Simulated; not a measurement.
Program: an electronic-structure code. Geometries: PBE0-D4/def2-TZVP. ΔE: electronic, gas phase. CBS: MP2 limit from def2 TZ/QZ plus the TZ coupled-cluster correction, frozen cores. Functionals use def2-TZVPP. Elements past krypton have def2 core potentials. For Br, Mg, Sn outer-core shells are correlated without core-valence functions, which leaves a few kJ/mol of doubt a bond. Scalar relativity is left out up to krypton. One conformer a species, not always the lowest.

Reaction (substitution at a C–C bond): `C[CH2][Sn][Br]` + `[CH3][Mg][OH]` → `C[O][Mg][CH3]` + `[CH3][Sn][Br]`

```tsv
level	ΔE (eV)
BLYP	0.32
RPA@PBE/def2-TZVPP	0.42
CCSD(T)/def2-TZVPP	0.48
MP2/def2-QZVPP	0.56
```

Q: What does CCSD(T)/CBS give? (An estimate is asked.)

A: the program gave: +0.50 eV. The listed levels differ from it by -0.18, -0.08, -0.02, 0.06 eV.

Largest T1 diagnostic among the species: 0.012.

Leaving LDA and LC-ωPBE aside and taking each functional with its dispersion term where it has one, the values, not all of them listed here, spread over 0.08 eV, from B97M-V to PBE-QIDH. LDA lies +0.05 eV from PBE without D4. At CCSD(T), def2-SVP lies −0.14 eV from the extrapolated value and def2-TZVPP −0.02 eV.

CCSD(T)/CBS has its own doubt, a few kJ/mol and more with outer-core shells, so smaller differences from it don't rank the levels.

Wall times of runs on species here (6 to 10 atoms): LC-wPBE/def2-TZVPP single point, 0.75 s on 4 threads; PBE0-D4/def2-TZVP vibrational analysis (4 runs), 21 s to 2.4 min each on 2 to 4 threads. They ran on Arm Neoverse V2 or Intel Xeon 6975P-C (where recorded). Some hosts were shared, and the program was a development build.
